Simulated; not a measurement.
Relaxation of C$_{2}$H$_{7}$AlBF (12 atoms, charge 0, multiplicity 1), to a largest force component of 0.02 eV/Å in at most 50 steps.

Theory: RKS PBE0-D4/STO-3G.

```xyz
12
Properties=species:S:1:pos:R:3
C -1.106 0.701 -0.397
C -0.039 -0.298 -0.396
Al 0.082 -1.172 1.385
B 1.440 0.375 -0.777
F 1.904 1.445 -0.005
H -0.963 1.562 0.337
H -2.098 0.263 -0.168
H -1.200 1.223 -1.424
H -0.262 -1.071 -1.095
H 1.215 -2.306 1.665
H -0.887 -0.750 2.598
H 1.991 -0.028 -1.689
```

**Question.** Where does it end, and by what steps?

**Answer.** It converged. Limits of this set-up: minimal basis. After 19 steps the energy has fallen by 1.122 eV; H12 moved furthest, 0.85 Å.

```csv
step,energy less start (eV),largest force component (eV/Å),accepted
0,0.0000,4.752,yes
1,-0.8981,1.372,yes
2,-0.8674,2.624,no
3,-0.9995,1.132,yes
4,-1.0355,0.607,yes
5,-1.0698,0.324,yes
6,-1.0995,0.127,yes
7,-1.1106,0.122,yes
8,-1.1121,0.178,yes
9,-1.1143,0.201,yes
10,-1.1122,0.207,no
11,-1.1162,0.183,yes
12,-1.1188,0.044,yes
13,-1.1196,0.096,yes
14,-1.1202,0.055,yes
15,-1.1209,0.044,yes
16,-1.1212,0.044,yes
17,-1.1215,0.035,yes
18,-1.1217,0.028,yes
19,-1.1218,0.009,yes
```

```xyz
12
Properties=species:S:1:pos:R:3
C -1.194 0.732 -0.389
C 0.006 -0.250 -0.389
Al 0.168 -1.195 1.285
B 1.392 0.401 -0.629
F 1.602 1.687 -0.434
H -1.053 1.528 0.355
H -2.144 0.230 -0.155
H -1.320 1.219 -1.366
H -0.144 -1.039 -1.140
H 0.727 -2.586 1.290
H -0.282 -0.519 2.545
H 2.320 -0.264 -0.939
```

Run time: 30 s on 1 thread of Intel(R) Xeon(R) 6975P-C (Granite Rapids) (shared host), peak memory 0.16 GiB.
